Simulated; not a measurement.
Gas-phase electronic energies from the program, PBE0-D4/def2-TZVP geometries. CCSD(T)/CBS adds triple-zeta CCSD(T) − MP2 to the extrapolated MP2 energy (def2 sets, frozen cores). Double bonds are as drawn, so ΔE can hold a change between cis and trans. DFT in def2-TZVPP. B3LYP here is the variant with VWN-RPA as its local correlation; programs differ in this. For Se outer-core shells are correlated without core-valence functions, which leaves a few kJ/mol of doubt a bond. Scalar relativity is left out up to krypton. One conformer a species, not always the lowest.

Reaction (substitution at a C–C bond): `C/C(Cl)=N\[SiH3]` + `CO[SiH](F)[SeH]` → `CO[SiH](F)[Se]C` + `[SiH3]/N=C/Cl`

```tsv
level	ΔE (kJ/mol)	difference from CCSD(T)/CBS
PBE-D4	30.9	0.6
r2SCAN-D4	34.9	4.6
PBE0-D4	33.0	2.7
B3LYP-D4	30.7	0.4
ωB97X-V	32.1	1.8
ωB97M-V	32.2	1.9
B2PLYP	28.9	-1.4
PBE	29.8	-0.5
r2SCAN	34.6	4.3
PBE0	32.1	1.8
B3LYP	29.1	-1.2
HF/def2-TZVPP	30.3	0.0
MP2/def2-TZVPP	28.7	-1.6
SCS-MP2/def2-TZVPP	26.6	-3.7
CCSD/def2-TZVPP	28.6	-1.7
CCSD(T)/def2-TZVPP	28.4	-1.9
HF/def2-QZVPP	30.2	-0.1
MP2/def2-QZVPP	29.8	-0.5
SCS-MP2/def2-QZVPP	27.6	-2.7
HF/CBS(def2)	30.2	-0.1
MP2/CBS(def2)	30.6	0.3
CCSD/CBS(def2)	30.5	0.2
CCSD(T)/CBS	30.3	0
```

Largest T1 diagnostic among the species: 0.013.

CCSD(T)/CBS has its own doubt, a few kJ/mol and more with outer-core shells, so smaller differences from it don't rank the levels.

Wall-clock times of runs on species here (8 to 13 atoms): PBE-D4/def2-TZVPP single point (4 runs), 1.8 to 2.7 s each on 2 to 4 threads, plus one NVIDIA H100 GPU for one of the runs; PBE0-D4/def2-TZVP vibrational analysis (3 runs), 90 s to 2.6 min each on 2 to 4 threads. They ran on various AMD EPYC, Arm Neoverse and Intel Xeon processors. The hosts and some GPUs were shared, and the program was a development build.
